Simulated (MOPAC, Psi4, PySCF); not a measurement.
System: CH$_{3}$Li (charge 0, singlet). SMILES: [Li][CH3]
Structure (B3LYP-D3(BJ)/def2-TZVP (unnamed code) minimum search):
```
C
H 1 1.0977
H 1 1.0977 2 106.12
H 1 1.0977 2 106.12 3 112.60
Li 1 1.9692 2 112.65 3 -123.70
```
Charge 0, spin multiplicity 1.

Wanted: vertical electron affinity to the doublet, in eV. Set-up: each state is the SCF solution reached for its charge and spin; dispersion terms only where a functional's name holds one; non-relativistic; open shells spin-unrestricted; 6-31G* and kin with 6d, 5d where marked; no spin-orbit coupling. 6-31G* has no diffuse functions, which the anion's loosely held electron needs, so the affinity in that basis comes out too low and its sign can't be trusted. Ab initio and DFT rows: single points at B3LYP-D3(BJ) geometries (unnamed code). Semi-empirical rows: differences of heats of formation at the shared geometry for vertical values.

```tsv
species	coefficient	E at wB97X-D/6-31G* (Psi4), Eh	E at M06-2X/def2-TZVPD (PySCF), Eh	heat of formation at AM1 (MOPAC), kcal/mol
charge -1, doublet	-1	-47.37649	-47.38749	60.90
charge 0, singlet	+1	-47.38304	-47.38633	26.22
```

 1 Eh = 27.2114 eV and 1 eV = 23.0605 kcal/mol.

Question: Compute it at each level from the table.

Answer: 
- wB97X-D/6-31G*: the sum of coefficient times E is -0.00655 Eh, or -0.178 eV. Result: -0.18 eV.
- M06-2X/def2-TZVPD: the sum of coefficient times E is 0.00116 Eh, or 0.032 eV. Result: 0.03 eV.
- AM1: the sum of coefficient times heat of formation is -34.68 kcal/mol, or -1.50 eV.
